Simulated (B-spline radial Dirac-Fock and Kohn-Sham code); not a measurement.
**Bk⁸⁴⁺: scattering cross sections and density moments**

System: Bk⁸⁴⁺, configuration [Ne] 3s2 3p1.

The run's input, task.json:

```json
{"items": [{
  "Z": 97,
  "q": 84,
  "cfg": [[1, 0, 2], [2, 0, 2], [2, 1, 6], [3, 0, 2], [3, 1, 1]],
  "A": 247,
  "rrms": 5.8153,
  "do": ["scatter"],
  "s": [0.0, 0.05, 0.1, 0.15, 0.2, 0.25, 0.3, 0.35, 0.4, 0.45, 0.5, 0.6, 0.7, 0.8, 0.9, 1.0, 1.1, 1.2, 1.4, 1.6, 1.8, 2.0, 2.5, 3.0, 3.5, 4.0, 5.0, 6.0],
  "pz": [0, 0.1, 0.2, 0.3, 0.4, 0.5, 0.6, 0.8, 1.0, 1.2, 1.4, 1.6, 1.8, 2.0, 2.5, 3.0, 4.0, 5.0, 7.0, 10.0, 15.0, 20.0, 30.0, 40.0, 60.0, 100.0],
  "hv_scatter": [2000, 5000, 8047.8, 17479.3, 20000, 30000, 200000, 500000]
}]}
```

Launch: `python xray_run.py task.json out`

The computed values come from a radial finite-basis atomic code: relativistic Hartree-Fock (Dirac-Fock) wave functions, averaged over the configuration.

```
Sum of ⟨r⟩                          : 0.7995 bohr
Sum of ⟨r²⟩                         : 0.08041 bohr²
Sum of ⟨1/r⟩                        : 547.08 per bohr
Langevin diamagnetic susceptibility : -0.0637 × 10⁻⁶ cm³/mol
Lamb shielding (α²/3)Σ⟨1/r⟩         : 9711 ppm
```

Coherent scattering is the Thomson cross section weighted by f₀², without anomalous dispersion; incoherent scattering is Klein-Nishina weighted by S. The Lamb formula is the non-relativistic shielding expression. Electron correlation is left out. A dash stands where the photon energy is too low for the impulse approximation behind that column.

```
hν (keV)  coherent (b)  incoherent (b)  incoherent per electron (b)
       2         112.3               –                            –
       5         111.6               –                            –
  8.0478         110.3               –                            –
 17.4793         103.2               –                            –
      20         100.6               –                            –
      30         89.25               –                            –
     200         13.21           3.534                        0.272
     500         2.976           3.236                        0.249
```

Incoherent scattering overtakes coherent scattering between 200 and 500 keV.
